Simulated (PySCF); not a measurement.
# Gas-phase XPS of `[SiH3]N([SiH3])[B@H-]1OC=CC=[O+]1`, computed

C₃H₁₀BNO₂Si₂.
Z-matrix (Å and degrees, PBE0-D3(BJ)/def2-SVP geometry), rows numbered from 1:
```
Si
N   1  1.7389
Si  2  1.7514  1  123.68
B   2  1.4907  1  123.71  3  -177.93
O   4  1.5371  2  110.18  1   -56.55
C   5  1.2713  4  121.46  2    90.28
C   6  1.3923  5  123.59  4    13.55
C   7  1.3932  6  116.60  5     6.14
O   8  1.2703  7  123.49  6    -6.14
H   1  1.4918  2  109.81  3    -3.76
H   1  1.5014  2  111.90  3   117.12
H   1  1.5006  2  111.46  3  -124.43
H   3  1.4954  2  111.76  1  -118.05
H   3  1.4950  2  111.67  1   121.09
H   3  1.4956  2  108.58  1     1.41
H   4  1.2150  2  114.67  1  -178.70
H   6  1.0999  5  115.42  4  -168.63
H   7  1.0878  6  121.56  5  -179.99
H   8  1.0999  7  120.96  6   171.68
```

Level of theory: PySCF, delta-SCF UKS SCAN, pcX-2 on the ionised atom, pcseg-1 elsewhere, spin-free X2C. Vertical ΔSCF values, vacuum level as zero.

Q: List the computed XPS lines with their assignment.

A: 
| atom(s) | environment | level | binding energy (eV) | 2p1/2 (eV) | count |
| --- | --- | --- | --- | --- | --- |
| Si1 | SiH3 silicon | Si 2p3/2 | 106.73 | 107.35 | 1 |
| B4 | four-coordinate boron | B 1s | 196.76 | – | 1 |
| C7 | alkene CH carbon | C 1s | 290.86 | – | 1 |
| N2 | nitrogen bridging silicon atoms | N 1s | 403.23 | – | 1 |
| O5/O9 | oxygen bonded to B and C | O 1s | 538.97 | – | 2 |
| Si1 | SiH3 silicon | Si 1s | 1846.60 | – | 1 |

Q: Which photon energy gives electrons from N 1s of N2 (atom 2) a kinetic energy of 200 eV, and what is their de Broglie wavelength?

A: hν = 403.23 + 200 = 603.23 eV, recoil neglected; λ = 12.264 Å/√(E/eV) = 0.87 Å.

Q: Which effective nuclear charge Zeff reproduces each element's mean 1s value in the hydrogen-like formula E = 13.606 eV × Zeff²?

A: B (Z = 5): mean 196.8 eV, Zeff = 3.80, Z − Zeff = 1.20; C (Z = 6): mean 290.9 eV, Zeff = 4.62, Z − Zeff = 1.38; N (Z = 7): mean 403.2 eV, Zeff = 5.44, Z − Zeff = 1.56; O (Z = 8): mean 539.0 eV, Zeff = 6.29, Z − Zeff = 1.71; Si (Z = 14): mean 1846.6 eV, Zeff = 11.65, Z − Zeff = 2.35. Means run over the listed sites, weighted by atom count.

One atom of each set of topologically equivalent atoms was ionised and stands for the set; in this conformer not all members are related by symmetry, and their own values weren't computed. The list is incomplete; no value stands for C 1s of C6, C8, Si 1s of Si3 or Si 2p of Si3 (hole states with ⟨S²⟩ of 1 or more are left out). For 2p shells one spin-free hole was relaxed; a mean-field spin–orbit operator and the ground-state splitting of the three 2p orbitals were then diagonalised within the shell. The shell's mean is (2 × 2p3/2 + 2p1/2)/3, and the degeneracies 2j + 1 give areas of 2:1. 2p1/2 minus 2p3/2 (ligand field included): Si 0.62 eV. One conformer (not necessarily the lowest) at the PBE0-D3(BJ)/def2-SVP geometry, without solvent, vibrations or thermal averaging.

On an Intel Xeon at 2.50 GHz with one thread, shared host, this took 6.5 min and 0.69 GiB of memory at its peak.
